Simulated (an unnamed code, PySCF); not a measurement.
C4H9NSi, SMILES C=C1[SiH2]N[C@H]1C.

The structure is a stationary point at PBE0-D3(BJ)/def2-SVP. The structure was generated by enumeration; whether it is a known compound was not checked.

Vertical ionisation energy (IE) and electron affinity (EA) in eV. Rows of orbital energies are one-electron estimates. Where ΔSCF, EOM or ADC give a negative EA the extra electron is unbound and the value depends on the basis.

```json
[
 {"level": "−ε(HOMO), −ε(LUMO), PBE0/def2-TZVP (PySCF)", "IE": "6.66", "EA": "0.34"},
 {"level": "−ε(HOMO), −ε(LUMO), PBE/def2-TZVP (PySCF)", "IE": "5.35", "EA": "1.32"},
 {"level": "ΔSCF, PBE0/def2-SVPD (unnamed code), final states of multiplicity 2 and 2", "IE": "8.55", "EA": "-1.28"},
 {"level": "ΔSCF, PBE/def2-SVPD (unnamed code), final states of multiplicity 2 and 2", "IE": "8.30", "EA": "-1.06"}
]
```

Problem. What vertical singlet–triplet gap does ΔSCF give with PBE0/def2-SVPD (unnamed code) and with PBE/def2-SVPD (unnamed code)? (The exact figures need the calculation; the answer reports its results.)

Solution. 3.96 and 4.03 eV (triplet above singlet where positive).
